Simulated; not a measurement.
Program: an electronic-structure code.

input.yaml

```yaml
crystal:
  periodic: [false, false, false]
  atoms:
    - { symbol: O, position_ang: [-1.838283, -0.083992, -0.248362] }
    - { symbol: Ga, position_ang: [-0.176208, 0.164648, -0.085851] }
    - { symbol: Cl, position_ang: [1.211178, -1.46472, 0.709743] }
    - { symbol: H, position_ang: [0.803313, 1.384064, -0.37553] }
total_charge: -1
magnetization:
  spin_polarized: true
basis:
  gaussian: { orbitals: def2-SVP }
hamiltonian:
  xc: pbe0
  dispersion: d4
neb:
  order_check: false
  images: 5
  f_tol: 0.03
  max_iterations: 8
  optimiser: bfgs
  climbing: true
  final_atoms:
    - { symbol: O, position_ang: [-0.8667087, 0.4517558, -0.28786536] }
    - { symbol: Ga, position_ang: [0.96614584, 0.21025386, 0.05662129] }
    - { symbol: Cl, position_ang: [0.81324642, -2.01835361, 0.85147461] }
    - { symbol: H, position_ang: [-0.91268356, 1.35634396, -0.62023053] }
  initial_path: idpp
```

Launched with:

```bash
$ dft run input.yaml --threads 2 --pin off --max-ram 3072MiB --backend cpu --events-out ev --progress --plain --runs-dir out
```

Task: What does the program answer?

Result: The input was rejected before any iteration.

```
Error: YAML parse error: error: line 21 column 14: unknown variant `bfgs`, expected one of quadratic_models, fire, lbfgs
  --> <input>:21:14
   |
19 |   f_tol: 0.03
20 |   max_iterations: 8
21 |   optimiser: bfgs
   |              ^ unknown variant `bfgs`, expected one of quadratic_models, fire, lbfgs
22 |   climbing: true
23 |   final_atoms:
```

Run time: the PBE0-D4/def2-SVP path search behind this (4 atoms in its input) lasted 0.02 s of wall time on 2 threads of Arm Neoverse V2. The host was shared, so the time is rough. The program was a development build.
